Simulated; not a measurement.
Reactions of CH₄AlBrO (`C[O][AlH][Br]`).

Program: an electronic-structure code. Geometries: PBE0-D4/def2-TZVP. ΔE: electronic, gas phase. CBS: MP2 limit from def2 TZ/QZ plus the TZ coupled-cluster correction, frozen cores. This one scheme is used for every species, atoms too. Open shells (•) are unrestricted, without spin–orbit coupling. Spin–orbit coupling would lower the free atoms: a little for Al, C, O; clearly for Br. For Br outer-core shells are correlated without core-valence functions, so the limit isn't a true one: a few kJ/mol of doubt a bond, and 10 to 20 or more in all where bonds break to atoms. Scalar relativity is left out up to krypton. Each species was taken in one conformer, which may not be the lowest.

```
                                        reaction  MP2/CBS(def2) (kcal/mol)  CCSD(T)/CBS(def2) (kcal/mol)
`C[O][AlH][Br]` + NH₃ → `[NH2][AlH][Br]` + CH₃OH                      10.5                          10.2
 `C[O][AlH][Br]` + H₂S → `[SH][AlH][Br]` + CH₃OH                       5.3                           5.5
          `C[O][AlH][Br]` → `[AlH2][Br]` + `C=O`                      62.3                          59.5
  `C[O][AlH][Br]` + NH₃ → `C[O][AlH][NH2]` + HBr                      20.1                          19.3
    `C[O][AlH][Br]` → Al• + Br• + C• + 4 H• + O•                     684.1                         670.6
        `C[O][AlH][Br]` → `[AlH][Br]`• + `C[O]`•                     130.6                         121.9
   `C[O][AlH][Br]` + H₂S → `C[O][AlH][SH]` + HBr                      13.6                          13.2
    `C[O][AlH][Br]` + H–F → `C[O][AlH][F]` + HBr                      -3.2                          -4.1
```

Largest T1 diagnostic: 0.019, for `C[O]`•.

Wall-clock times of runs on species here (2 to 10 atoms): PBE0-D4/def2-TZVP relaxation (15 runs), 0.6 to 83 s each; PBE0-D4/def2-TZVP vibrational analysis (14 runs), 1.2 s to 2.5 min each. They ran on 2 to 4 threads of AMD EPYC 7R13 or Arm Neoverse V2 (where recorded). Some hosts were shared with other jobs. The program was a development build.
